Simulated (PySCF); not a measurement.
Labels have come off several samples. The candidates:

A. 2,3-difluorobenzonitrile
B. `InChI=1S/C4H4F3N3/c1-10-2-3(8-9-10)4(5,6)7/h2H,1H3`
C. SMILES NCC(=C)OC
D. `InChI=1S/C3F8/c4-1(5,2(6,7)8)3(9,10)11`
E. SMILES C=C[C@@H]1OC[C@@H]1C(=O)O

Spectrum 1. 13C{1H} NMR (computed): δ 175.1 (C), 141.9 (CH), 124.9 (CH2), 83.3 (CH), 70.0 (CH2), 43.9 (CH).

Spectrum 2. 13C{1H} NMR (computed): δ 126.7 (C), 114.5 (C).

Spectrum 3. 13C{1H} NMR (computed): δ 172.4 (C), 85.1 (CH2), 56.2 (CH3), 53.1 (CH2).

Spectrum 4. 13C{1H} NMR (computed): δ 163.2 (C), 161.1 (C), 136.2 (CH), 130.2 (CH), 128.8 (CH), 118.6 (C), 109.6 (C).

Spectrum 5. 13C{1H} NMR (computed): δ 147.2 (C), 131.4 (CH), 131.1 (C), 36.4 (CH3).

- coordinates at the GFN2-xTB level
- shielding tensors at PBE0/pcSseg-1 (GIAO)
- code: PySCF 2.14
- a single conformation, in vacuum, averaged over atoms made equivalent by symmetry, fast rotation or ring inversion, non-relativistic

Chemical shifts δ = σref − σ; 13C (σ = 186.93 ppm) against TMS, all at this level. Splittings of carbon signals by F and P are missing where no couplings were computed. Acid and N–H amide carbonyl carbons lie up to 10 ppm further downfield in solution (hydrogen bonding). Shifts are as computed. Against solution values, carbons near 30 ppm lie about +3 ppm off and those near 130 ppm about +5 ppm. Of 1211 compounds with measured shifts, 218 miss one by over three times the rms of a fit or turn the order of signals round; such compounds aren't used in these exercises.

**Question.** Match each spectrum to its structure.

**Answer.** 1–E, 2–D, 3–C, 4–A, 5–B.

- Spectrum 1 (E): 6 13C signals; δC 175.1 is a carboxylic acid carbon; δC 141.9 is an alkene CH.
- Spectrum 2 (D): 2 13C signals; δC 126.7 is a CF3 carbon; δC 114.5 is a fully substituted sp3 carbon bonded to 2 F.
- Spectrum 3 (C): 4 13C signals; δC 172.4 is an alkene carbon bearing oxygen; δC 85.1 is a β carbon of an enol-ether or enamine type C=C.
- Spectrum 4 (A): 7 13C signals; δC 163.2 is an aromatic carbon bearing fluorine; δC 161.1 is an aromatic carbon bearing fluorine.
- Spectrum 5 (B): 4 13C signals; δC 131.1 is a CF3 carbon; δC 36.4 is a methyl carbon bonded to N.

Run times: 5 timed runs behind this (PBE0/pcSseg-1 NMR shielding; inputs of 11 to 17 atoms) needed 17 to 93 s of wall time each (median 26 s), on one thread of various Arm Neoverse and Intel Xeon processors (where recorded). Some hosts were shared with other jobs, which can slow a run.
